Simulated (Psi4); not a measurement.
H2Be, singlet, geometry from GFN2-xTB (such geometries of metal compounds can be far from the true shape).

Input for Psi4:
```
memory 2 GB

molecule {
0 1
  Be    0.00000000    0.00000000    0.00000000
  H     0.00000000    0.00000000    1.27939097
  H    -0.00000000   -0.00000000   -1.27939097
}

set basis 6-311g**
set reference uks

energy('svwn')
print_variables()
```

Q: What does this run give for the total energy, number of basis functions?

A: 
```json
{
 "total_energy": "-15.7654 Eh",
 "number_of_basis_functions": "30"
}
```
